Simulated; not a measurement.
Reactions of C2H8Si2 (`C=C[SiH2][SiH3]`).

Computed with an electronic-structure code on PBE0-D4/def2-TZVP structures; ΔE is electronic, products minus reactants. CBS: MP2 limit from def2 TZ/QZ plus the TZ coupled-cluster correction, frozen cores. This one scheme is used for every species. DFT in def2-TZVPP. B3LYP here is the variant with VWN-RPA as its local correlation; programs differ in this. Elements past krypton have def2 core potentials. For As, Ga, Ge, In outer-core shells are correlated without core-valence functions, which leaves a few kJ/mol of doubt a bond. Scalar relativity is left out up to krypton. One conformer a species, not always the lowest.

| reaction | CCSD(T)/CBS(def2) (kJ/mol) |
| --- | --- |
| `C=C[SiH2][SiH3]` + H₂O → `C=C[SiH2]O` + SiH₄ | ? |
| `C=C[SiH2][SiH3]` + `COBCl` → `[SiH3][SiH2]OBCl` + `C=CC` | -142 |
| `C=C[SiH2][SiH3]` + `O[SiH](O)F` → `F[SiH3]` + `C=C[SiH2][SiH](O)O` | 51 |
| `C=C[SiH2][SiH3]` + `[AsH3]` → `C=C[SiH2][AsH2]` + SiH₄ | -33 |
| `C=C[SiH2][SiH3]` + `[OH][GeH]([F])[SiH2]Cl` → `C=C[SiH2][SiH2]Cl` + `[OH][GeH]([F])[SiH3]` | ? |
| `C=C[SiH2][SiH3]` + `[OH][In]([OH])[SH]` → `[OH][In]([SH])[O][SiH3]` + `C=C[SiH3]` | -105 |
| `C=C[SiH2][SiH3]` + `[NH2][GaH][SiH3]` → `[SiH3][NH][GaH][SiH3]` + `C=C[SiH3]` | -53 |

Fill in the missing values. (Best estimate.)

Computed: `C=C[SiH2][SiH3]` + H₂O → `C=C[SiH2]O` + SiH₄: -87.7 kJ/mol; `C=C[SiH2][SiH3]` + `[OH][GeH]([F])[SiH2]Cl` → `C=C[SiH2][SiH2]Cl` + `[OH][GeH]([F])[SiH3]`: -5.3 kJ/mol.

Largest T1 diagnostic: 0.016, for `[OH][In]([OH])[SH]`.

Wall times of runs on species here (3 to 14 atoms): PBE0-D4/def2-TZVPP single point (20 runs), 0.2 to 5.5 s each on 2 to 4 threads, plus one NVIDIA H100 GPU for one of the runs; PBE0-D4/def2-TZVP vibrational analysis (15 runs), 0.8 s to 4 min each on 2 to 4 threads. They ran on various AMD EPYC, Arm Neoverse and Intel Xeon processors (where recorded). Some hosts and some GPUs were shared with other jobs. The program was a development build.
